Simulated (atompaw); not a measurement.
u(r) = r·R(r): atom against pseudo-atom (Pa)

Columns: radius, all-electron u(r) and pseudo u(r) of the 7s shell (level -5.01 eV) of protactinium in the configuration [Xe] 4f14 5d10 5f2 6s2 6p6 6d1 7s1 7p1; PBEsol, scalar-relativistic, PAW (atompaw) scheme, atompaw 4.2.0.5.

```
r (bohr)  all-electron   pseudo
   0.115        0.0902  -0.0124
   0.231       -0.1183  -0.0240
   0.346       -0.0283  -0.0339
   0.462        0.1433  -0.0414
   0.577        0.1776  -0.0458
   0.692        0.0927  -0.0465
   0.808       -0.0391  -0.0429
   0.923       -0.1593  -0.0349
   1.038       -0.2421  -0.0221
   1.154       -0.2810  -0.0044
   1.269       -0.2794   0.0180
   1.385       -0.2458   0.0450
   1.500       -0.1897   0.0760
   1.615       -0.1195   0.1107
   1.731       -0.0410   0.1487
   1.846        0.0391   0.1887
   1.962        0.1182   0.2306
   2.077        0.1924   0.2730
   2.192        0.2606   0.3151
   2.308        0.3224   0.3567
   2.423        0.3763   0.3961
   2.538        0.4227   0.4328
   2.654        0.4622   0.4665
   2.769        0.4946   0.4959
   2.885        0.5208   0.5210
   3.000        0.5411   0.5411
```

Task: How many radial nodes do the two functions have?

Result: The all-electron 7s function has n − l − 1 = 6 (the table is too coarse to show those close to the nucleus); the pseudo-wave has 1, since 1 lower shell of the same l stays in the valence.

Task: Is the pseudo-wave norm-conserving?

Result: No, it belongs to a PAW set: the norm inside the radius is not constrained, and the difference is carried by the augmentation charge.

Timing: the atompaw run behind this took 16 s (wall time) on one thread (processor not recorded).
